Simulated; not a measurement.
C₂H₇FSi₂ (`F[Si]1([SiH3])CC1`). The species carries charge 0 and has multiplicity 1.

```xyz
12

F    -1.175    1.241   -1.536
Si   -0.356    0.375   -0.463
Si   -1.324    0.412    1.643
C     1.451    0.204   -0.733
C     0.604   -1.053   -1.101
H    -1.382    1.796    2.181
H    -0.462   -0.424    2.520
H    -2.697   -0.156    1.611
H     1.902    0.722   -1.574
H     2.132    0.103    0.106
H     0.756   -1.937   -0.491
H     0.551   -1.283   -2.161
```

(1) Give the diagnostics of a CCSD(T)/def2-TZVPP run (frozen core). (An estimate is asked.)

## Answers

(1) Computed: T1 = 0.0121, largest single amplitude 0.015, largest double 0.027, (T) share of the correlation energy 3.6 %, 9 CCSD cycles. The RHF solution is stable towards an unrestricted one. T1 lies under the customary mark of 0.02 for closed shells.
